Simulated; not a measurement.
Exchange energies: the exact (Fock) value of the Kohn-Sham orbitals and density-functional approximations, as 100 (|E| - |E exact|)/|E exact|, negative where the magnitude is too small. Species: N [He] 2s2 2p3; Br12+ [Ar] 3d5; No+ [Rn] 5f14 7s1; Ge2+ [Ar] 3d10 4s2; Zr4+ [Kr]. Calculated with a radial shooting solver on a logarithmic mesh with Libxc functionals: non-relativistic Kohn-Sham, exchange-only B88, spin-polarised, spherical densities, point nucleus. Every spin shell is full or empty, so the densities are truly spherical. Functionals are evaluated on that one density, not self-consistently.

functional              N     Br12+       No+      Ge2+      Zr4+
exact (hartree)  -6.56478  -79.9196  -511.572  -76.8223  -109.423
LDA                -10.51     -6.25     -3.36     -5.63     -5.39
B88                 +0.06     -0.07     +0.09     +0.28     +0.02
revPBE              +0.24     -0.33     -0.22     0.00     -0.28
RPBE                +0.50     -0.24     -0.19     +0.08     -0.22
PW86                +0.84     -0.05     -0.43     +0.33     -0.08
B86b                +0.16     -0.09     +0.02     +0.29     0.00
EV93                +3.25     +0.19     -0.53     +0.35     -0.14
r2SCAN              +0.06     -0.10     -0.21     +0.12     -0.06
MS2                 +0.52     -0.43     -0.64     -0.22     -0.49

Cost: 5 timed runs behind this took 0.12 to 0.4 s of wall time each (median 0.2 s), on one thread (processor not recorded).
